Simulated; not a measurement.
The numbers below are computed, except where a source is named.
Ionisation of the dubnium ion Db+, [Rn] 5f14 6d2 7s2, to [Rn] 5f14 6d2 7s1 as the strength of local exchange is varied. Level of theory: Dirac Kohn-Sham, Slater X-alpha exchange (alpha = 2/3 is LDA exchange), no correlation, spin-unpolarised, spherical densities, finite nucleus; open shells are shared between the two j in proportion to 2j + 1; Fermi nuclear charge, rms radius 5.96 fm (estimated from 0.836 A^(1/3) + 0.57 fm) (a radial shooting solver on a logarithmic mesh with Libxc functionals).

alpha,E(Db+) (hartree),exchange (hartree),IE (eV),-e of the level emptied (eV),<r> of it (bohr)
0.593,-39623.7499,-520.5044,15.530,11.947 (7s1/2),2.968
0.667,-39688.7593,-586.4673,16.146,12.529 (7s1/2),2.928
0.696,-39714.2664,-612.3786,16.391,12.761 (7s1/2),2.912
0.8,-39805.8818,-705.5836,17.287,13.614 (7s1/2),2.858
0.993,-39976.4841,-879.7176,19.015,15.274 (7s1/2),2.761
1.009,-39990.6614,-894.2216,19.162,15.415 (7s1/2),2.753

NIST Atomic Spectra Database: 14 +/- 1.6 eV (theoretical). The central value is not met in this range of alpha. Spin polarisation and multiplet splitting are left out, so open shells lie too high by an amount that depends on their filling. Sharing an open shell by 2j + 1 raises it above the true ground level by a part of the spin-orbit splitting, which enters the differences from NIST.

Beside tabulated values, note that spin-unpolarised runs miss the spin-polarisation part of the exchange energy of open shells.

Run times: 12 timed runs behind this took 0.25 to 0.27 s of wall time each (median 0.27 s), on one thread (processor not recorded).
